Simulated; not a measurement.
Dynamic dipole polarisability and lines of the lutetium ion Lu2+, [Xe] 4f14 6s1. All-electron calculation, scalar-relativistic Kohn-Sham, LB94 model potential, spin-polarised, spherical densities, finite nucleus; open shells are filled with parallel spins first (spin-orbit coupling, left out, can overturn this in heavy ions); Fermi nuclear charge, rms radius of each element as measured or else 0.836 A^(1/3) + 0.57 fm. Program: a radial shooting solver on a logarithmic mesh with Libxc functionals. Time-dependent linear response with the Hartree and adiabatic LDA kernel, continuum included through the Sternheimer equations, no spin-orbit coupling, so fine structure and intercombination lines are absent. Lines are the poles of the dipole polarisability below minus the highest occupied eigenvalue, found on a grid refined at the orbital gaps; the lowest seven at most are given, and weak or close lines can be missed. The first line takes the name of the lowest orbital gap if no other gap lies below it; otherwise a line is named after a gap within 0.6 % of it, if that gap stands alone.

photon energy (eV),alpha (bohr^3)
0,25.17
1.119,25.90
2.610,29.93
4.102,42.85
5.594,147.9
7.085,-49.98
8.577,-14.90
10.069,-5.491
11.560,10.28
13.052,6.367
14.543,-7.990
16.035,-1.511
17.527,0.2640
19.018,4.306

Lines (eV, oscillator strength): 6.045 (205.1 nm, 6s-6p), f = 1.02; 11.621 (106.7 nm, 4f-5d down), f = 0.0216; 13.630 (90.96 nm, unassigned), f = 0.131; 14.041 (88.30 nm, 6s-7p), f = 0.0757. Higher lines, where found, are left out when the end of the mesh affects them. Those listed give 85 % of the static polarisability (sum of f/w^2). Orbital energy gaps for comparison: 6s-6p 5.965 eV; 4f-5d down 11.690 eV; 4f-5d 12.730 eV; 6s-7p 14.078 eV; 6s-8p 17.383 eV. At laser wavelengths: 1550 nm 25.54, 1064 nm 25.97, 780 nm 26.71, 532 nm 28.80, 355 nm 35.56, 266 nm 55.49, 193 nm -154.2 bohr^3.

Timing: the run behind this took 21 s of wall time on one thread (processor not recorded).
